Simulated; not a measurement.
`[F][GaH][SH]` + `C[SeH]` → `C[Se][GaH][F]` + H₂S at 298.15 K and 1 bar (ligand exchange at a Ga–S bond).

Gas-phase electronic energies from the program, PBE0-D4/def2-TZVP geometries. CCSD(T)/CBS is the MP2 limit (def2-TZVPP, def2-QZVPP) plus CCSD(T) − MP2 in def2-TZVPP, frozen cores. This one scheme is used for every species. For Ga, Se outer-core shells are correlated without core-valence functions, which leaves a few kJ/mol of doubt a bond. Scalar relativity is left out up to krypton. Each species was taken in one conformer, which may not be the lowest.

| species | CCSD(T)/CBS energy (Eh) | H − E (kJ/mol) | S (J/(mol·K)) |
| --- | --- | --- | --- |
| `[F][GaH][SH]` | -2422.78377 | 63.4 | 303.4 |
| `C[SeH]` | -2441.15625 | 129.5 | 267.5 |
| `C[Se][GaH][F]` | -4464.97288 | 144.5 | 358.7 |
| H₂S | -398.97279 | 49.9 | 205.7 |

H − E and S are ideal-gas, rigid-rotor, harmonic terms from PBE0-D4/def2-TZVP, for one conformer and one mirror image of each species. 1 Eh = 2625.50 kJ/mol, R = 8.31446 J/(mol·K).

Q: By hand: ΔE, ΔH, ΔS and ΔG.

A: ΔE = (-4464.97288) + (-398.97279) − (-2422.78377) − (-2441.15625) = -0.00565 Eh = -14.8 kJ/mol. Δ(H − E) = 144.5 + 49.9 − 63.4 − 129.5 = 1.5, so ΔH = -13.3 kJ/mol. ΔS = 358.7 + 205.7 − 303.4 − 267.5 = -6.5 J/(mol·K). ΔG = -13.3 − 298.15 × (-6.5)/1000 = -11.4 kJ/mol.

Q: By hand: the equilibrium constant, and the temperature at which ΔG would vanish if ΔH and ΔS stayed fixed.

A: log₁₀ K = −ΔG/(RT ln 10) = 2.0. ΔG = 0 at ΔH/ΔS = 2046 K, though so small a ΔS makes that figure unsure.

The number of gas molecules stays the same, so ΔS is small and ΔH decides. A doubt of 5 kJ/mol in ΔE shifts log₁₀ K by 0.9 here. Other conformers and mirror images would add mixing entropy, several J/(mol·K) or more a flexible species. These are equilibria of isolated gas molecules and say nothing of rates. Largest T1 diagnostic: 0.014 (customary marks: 0.02 for closed shells, 0.045 for open ones).

Wall times of runs on species here (3 to 8 atoms): PBE0-D4/def2-TZVPP single point (4 runs), 0.25 to 3.6 s each; MP2/def2-QZVPP single point (2 runs), 9.5 to 21 s each; PBE0-D4/def2-TZVP relaxation (4 runs), 0.6 s to 2 min each; PBE0-D4/def2-TZVP vibrational analysis (4 runs), 2.9 s to 2.2 min each. They ran on 2 to 4 threads (processor not recorded). The program was a development build.
